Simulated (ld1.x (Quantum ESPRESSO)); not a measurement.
# LDA (PZ) ultrasoft dataset for niobium, scalar-relativistic all-electron reference.

niobium, ultrasoft, made with ld1.x (Quantum ESPRESSO) 7.5 (LDA (PZ), scalar-relativistic). Core [Kr], reference 4d4 5s1 5p0. Waves: 5s (bound): rcut 2.60, rcutus 3.55 bohr; 5s channel at 0.15 Ry: rcut 2.60, rcutus 3.55 bohr; 5p (bound, empty): rcut 2.85, rcutus 3.35 bohr; 5p channel at 2.1 Ry: rcut 2.85, rcutus 3.35 bohr; 4d (bound): rcut 1.20, rcutus 1.60 bohr; 4d channel at 0.9 Ry: rcut 1.20, rcutus 1.60 bohr. Local part: all-electron potential smoothed inside 1.20 bohr (lloc = -1). Core correction: Bessel-smoothed model core, default radius (core density twice the valence density). Augmentation charge: built from norm-conserving waves at rcut, not smoothed further.

All-electron outer shells of the reference configuration (LDA (PZ), scalar-relativistic, ld1.x):

```json
{"shell": "4s", "level (eV)": "-58.46", "outermost node (bohr)": "0.53", "outermost maximum (bohr)": "1.02"}
{"shell": "4p", "level (eV)": "-34.61", "outermost node (bohr)": "0.54", "outermost maximum (bohr)": "1.12"}
{"shell": "5s", "level (eV)": "-4.20", "outermost node (bohr)": "1.40", "outermost maximum (bohr)": "3.04"}
{"shell": "4d", "level (eV)": "-3.21", "outermost node (bohr)": "0.55", "outermost maximum (bohr)": "1.51"}
{"shell": "5p", "level (eV)": "-1.22", "outermost node (bohr)": "1.62", "outermost maximum (bohr)": "4.21"}
```

What the tests gave:

```
Ghost test                                : ghost state, extra bound levels that the all-electron valence spectrum of the same l lacks: p at -89.8 eV (s not tested); a true bound ghost makes a file unfit for plane-wave use (spherical-Bessel basis up to 400 Ry, 20 bohr box)
Configuration tests                       : test run stopped at test 7 of 9 (negative rho)
Lowest eigenvalue of the overlap operator : -0.49 (s channel); it is negative, so in a basis up to 400 Ry S is not positive definite and the file is unfit for use
```

Note: ghost state, extra bound levels that the all-electron valence spectrum of the same l lacks: p at -89.8 eV (s not tested). A true bound ghost makes a file unfit for plane-wave use. Its overlap operator is not positive definite in a basis up to 400 Ry (lowest eigenvalue s -0.49), so the file is unfit for use: the generalised eigenproblem breaks down once the basis is large enough, and its test numbers describe a broken file.

Generation and tests took about 1.8 s on one core of a shared server CPU.
